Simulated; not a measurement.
Input:

Input:
```yaml
crystal:
  periodic: [false, false, false]
  atoms:
    - {symbol: C, position_ang: [-1.31753073, -0.32771915, 1.26374725]}
    - {symbol: C, position_ang: [-0.71150270, -0.33924838, -0.14471000]}
    - {symbol: C, position_ang: [-1.03861339, 0.97669029, -0.85773641]}
    - {symbol: C, position_ang: [-1.30574657, -1.50877475, -0.93769083]}
    - {symbol: C, position_ang: [0.82475514, -0.53925964, -0.07753301]}
    - {symbol: C, position_ang: [1.57711432, 0.49650175, 0.69767062]}
    - {symbol: C, position_ang: [2.45644224, 1.34435226, 0.17897676]}
    - {symbol: H, position_ang: [-1.06076117, -1.23848432, 1.81041309]}
    - {symbol: H, position_ang: [-0.96846053, 0.52651881, 1.84553415]}
    - {symbol: H, position_ang: [-2.40660361, -0.26631635, 1.21015942]}
    - {symbol: H, position_ang: [-2.11943577, 1.11597146, -0.93090316]}
    - {symbol: H, position_ang: [-0.62075403, 1.83110797, -0.32411697]}
    - {symbol: H, position_ang: [-0.62963412, 0.98410330, -1.87091331]}
    - {symbol: H, position_ang: [-2.38948788, -1.40690296, -1.02739392]}
    - {symbol: H, position_ang: [-1.09751038, -2.46259472, -0.44723040]}
    - {symbol: H, position_ang: [-0.88830482, -1.55129795, -1.94633611]}
    - {symbol: H, position_ang: [1.01272140, -1.52265989, 0.36879521]}
    - {symbol: H, position_ang: [1.21395547, -0.57662264, -1.09902698]}
    - {symbol: H, position_ang: [1.37835108, 0.54158503, 1.76463200]}
    - {symbol: H, position_ang: [2.97460036, 2.07272475, 0.78971196]}
    - {symbol: H, position_ang: [2.69181408, 1.33761323, -0.87967152]}
basis:
  gaussian:
    orbitals: def2-TZVPD
hamiltonian:
  xc: {name: SVWN5}
magnetization: {spin_polarized: true, initial_magnetization: 2}
```

Q: Predict the final energy.

A: -272.47350 Eh (SVWN5/def2-TZVPD). The basis has 385 functions.

This state (charge 0, triplet) is run at the relaxed geometry of the species with charge 0 and multiplicity 1, and is a spin state other than that species' own.
